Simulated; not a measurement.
A set of 12 reactions (carbene extrusion), with CCSD(T)/CBS values in kJ/mol:

```tsv
reaction	ΔE
`CCCC(N)=O` → `[CH2]` (triplet) + `CCC(N)=O`	435.5
`[CH3][SnH3]` → `[CH2]` (triplet) + `[SnH4]`	465.4
`CCB(N)N` → `[CH2]` (triplet) + `CB(N)N`	423.6
`C=CCOB(O)O` → `[CH2]` (triplet) + `C=COB(O)O`	422.9
`[CH3][SbH2]` → `[CH2]` (triplet) + `[SbH3]`	456.0
`BB(C)CC` → `BBCC` + `[CH2]` (triplet)	480.6
`CCCCC` → `CCCC` + `[CH2]` (triplet)	433.5
`C[O][Al]([OH])[Br]` → `[CH2]` (triplet) + `[OH][Al]([OH])[Br]`	374.5
`CC1(F)OCO1` → `FC1OCO1` + `[CH2]` (triplet)	468.7
`[CH3][Ga]([SH])[CH2]F` → `[CH]F` + `[CH3][GaH][SH]`	375.4
`FC(C=S)N[SiH3]` → `[SiH3]NC=S` + `[CH]F`	321.9
`CSB(C)O` → `[CH2]` (triplet) + `CSBO`	486.1
```

Gas-phase electronic energies from the program, PBE0-D4/def2-TZVP geometries. CBS: MP2 limit from def2 TZ/QZ plus the TZ coupled-cluster correction, frozen cores. This one scheme is used for every species. DFT in def2-TZVPP. B3LYP here is the variant with VWN-RPA as its local correlation; programs differ in this. Triplets are unrestricted, without spin–orbit coupling. def2 core potentials past Kr. For Br, Ga, Sb, Sn outer-core shells are correlated without core-valence functions, which leaves a few kJ/mol of doubt a bond. Scalar relativity is left out up to krypton. One conformer a species, not always the lowest.

Question: Give the mean, mean absolute and largest difference (level minus CCSD(T)/CBS, kJ/mol) for: B3LYP-D4, B2PLYP, PBE, r2SCAN, PBE0, B3LYP, SCS-MP2/def2-TZVPP, CCSD(T)/def2-TZVPP, HF/def2-QZVPP, MP2/def2-QZVPP, SCS-MP2/def2-QZVPP, HF/CBS(def2), MP2/CBS(def2), CCSD/CBS(def2). (An estimate is asked.)

Answer: the program gave:
| level | mean | mean absolute | largest |
| --- | --- | --- | --- |
| B3LYP-D4 | -8.6 | 8.8 | -14.7 |
| B2PLYP | -10.5 | 10.5 | -14.2 |
| PBE | -2.0 | 4.1 | 8.6 |
| r2SCAN | -19.8 | 23.4 | -31.6 |
| PBE0 | -6.7 | 10.2 | -15.0 |
| B3LYP | -18.9 | 18.9 | -23.3 |
| SCS-MP2/def2-TZVPP | 1.6 | 1.9 | 4.8 |
| CCSD(T)/def2-TZVPP | -11.1 | 11.1 | -16.0 |
| HF/def2-QZVPP | -133.1 | 133.1 | -156.8 |
| MP2/def2-QZVPP | 10.7 | 10.7 | 25.0 |
| SCS-MP2/def2-QZVPP | 8.9 | 8.9 | 11.3 |
| HF/CBS(def2) | -133.1 | 133.1 | -156.8 |
| MP2/CBS(def2) | 15.5 | 15.5 | 28.7 |
| CCSD/CBS(def2) | -9.8 | 9.8 | -12.0 |

The largest T1 diagnostic in the set is 0.018, for `[CH]F` (customary mark 0.02).

CCSD(T)/CBS is a level of theory with its own doubt, and the functionals carry their triple-zeta basis error, so these figures describe this set and don't rank the functionals.

Wall times of runs on species here (3 to 17 atoms): PBE0-D4/def2-TZVPP single point (26 runs), 0.35 to 5.5 s each on 2 to 4 threads, plus one NVIDIA H100 GPU for 4 of the runs; CCSD(T)/def2-QZVPP single point (4 runs), 3.9 to 8.5 s each on 2 threads, plus one NVIDIA H100 GPU for one of the runs; PBE0-D4/def2-TZVP relaxation (26 runs), 1.9 s to 2.1 min each on 2 to 4 threads, plus one NVIDIA H100 GPU for 4 of the runs; PBE0-D4/def2-TZVP vibrational analysis (20 runs), 1.9 s to 3.2 min each on 2 to 4 threads, plus one NVIDIA H100 GPU for one of the runs. They ran on various AMD EPYC, Arm Neoverse and Intel Xeon processors (where recorded). Some hosts and some GPUs were shared, so the times are rough. The program was a development build.
